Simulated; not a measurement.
Group exchange: C4H10 + Si2N2H8 → C3H9N + CH9NSi2

Species: C4H10 (butane) `CCCC`, singlet; Si2N2H8 `NN([SiH3])[SiH3]`, singlet; C3H9N (propylamine) `CCCN`, singlet; CH9NSi2 `CN([SiH3])[SiH3]`, singlet. The partners trade CH3 for NH2: C–CH3 and N–NH2 bonds give way to C–NH2 and N–CH3.

Shapes, held fixed at every level: PBE0-D4/def2-TZVP. Flexible molecules stand in one conformer, not always the lowest. Programs: an electronic-structure code. Electronic energies: no zero-point or thermal term.

(1) Estimate ΔE of this reaction.

Answers

(1) The highest level, CCSD(T)/CBS estimate, gives ΔE = -66.8 kJ/mol; the levels span -66.8 to -60.1. The column of differences is taken from that level and isn't an error. No measured value is set beside it here. The CBS estimate extrapolates MP2 from def2-TZVPP and def2-QZVPP and adds CCSD(T) − MP2 in the triple-zeta set, cores frozen. Core time is wall time times threads, on shared x86 and Arm servers, and rough.

```csv
level,kind,ΔE (kJ/mol),less CCSD(T)/CBS estimate,core time (sum over the molecules)
PBE-D4/def2-TZVPP,GGA,-60.1,+6.7,28 s
B3LYP-D4/def2-TZVPP,global hybrid,-63.1,+3.7,50 s
PBE0-D4/def2-TZVPP,global hybrid,-63.6,+3.2,32 s
wB97M-V/def2-TZVPP,range-separated hybrid,-63.7,+3.1,1.8 min
wB97X-V/def2-TZVPP,range-separated hybrid,-62.4,+4.4,75 s
B2PLYP/def2-TZVPP,double hybrid,-63.9,+2.9,57 s
CCSD/def2-TZVPP,coupled cluster or CI,-66.7,+0.1,–
CCSD(T)/CBS estimate,coupled cluster or CI,-66.8,0.0,18 min
```

Run times: 32 of the runs behind this (inputs of 12 to 14 atoms) took 1.8 s to 3.1 min of wall time each (median 5.5 s), on 1 to 4 threads of various Arm Neoverse and Intel Xeon processors (where recorded), plus one NVIDIA H100 GPU for one of the runs. Some hosts and some GPUs were shared with other jobs. The program was a development build.
